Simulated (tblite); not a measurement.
Give a GFN2-xTB geometry of `CN(C)[Si@H]1CCC[SiH2]1`.

```
atom  x, y, z in Å
C1    -2.3595   -1.1988    0.5570
N2    -1.6369   -0.2268   -0.2250
C3    -2.4781    0.4190   -1.1983
Si4   -0.2768    0.6122    0.4240
C5     0.9091   -0.6384    1.2469
C6     2.3350   -0.1432    1.0100
C7     2.6085    0.1083   -0.4747
Si8    1.2481    1.2541   -1.1787
H9    -1.6796   -1.6895    1.2473
H10   -3.1710   -0.7382    1.1337
H11   -2.7988   -1.9519   -0.1036
H12   -2.9360   -0.3309   -1.8494
H13   -1.8800    1.0954   -1.8045
H14   -3.2834    0.9955   -0.7254
H15   -0.6327    1.6260    1.4511
H16    0.7978   -1.6276    0.7990
H17    0.7399   -0.7521    2.3175
H18    2.4824    0.7886    1.5643
H19    3.0546   -0.8696    1.4027
H20    3.6121    0.5164   -0.5974
H21    2.5952   -0.8481   -1.0015
H22    1.7014    2.6504   -1.1052
H23    1.0438    0.9759   -2.6067
```

Any rigid rotation of these coordinates is as good. Atoms count from 1 in this order. Si4 (SiH silicon) has angles from 94.1° to 116.7°. N2 (silicon-bound nitrogen) has angles 121.3°, 119.8° and 112.1°, sum 353.2°, 0.23 Å off the plane of its three neighbours. The 5-membered ring Si4–C5–C6–C7–Si8 has internal angles of 92.7° to 111.7°; it is puckered, 0.21 Å rms from its mean plane, widest ring torsion 54°. Of the pairs four or more bonds apart, C5···H9 is among the closest relative to their van der Waals radii: 2.79 Å, 96 % of the sum of Bondi's values.

Bonds between heavy atoms (Å): C1–N2 1.442, N2–C3 1.439, N2–Si4 1.725, Si4–C5 1.910, C5–C6 1.528, C6–C7 1.530, C7–Si8 1.913, Si4–Si8 2.304.

Structure optimised with GFN2-xTB, isolated species.

Point group: C1 (no symmetry element, even within 0.4 Å). Its GFN2-xTB frequencies are all real (lowest 52 cm⁻¹). The numbers are those of one conformer (C1–N2–Si4–C5 48°, N2–Si4–C5–C6 145°, Si4–C5–C6–C7 -54°, C5–C6–C7–Si8 52°, C6–C7–Si8–Si4 -25°).

These are computed values.

Wall times with 23 atoms in the input: GFN2-xTB harmonic vibrations run, 2 s; GFN2-xTB geometry optimisation, 2.8 s. They ran on one thread of Arm Neoverse N1. Each time covers all that its run computed. The hosts were shared with other jobs, which can slow a run.
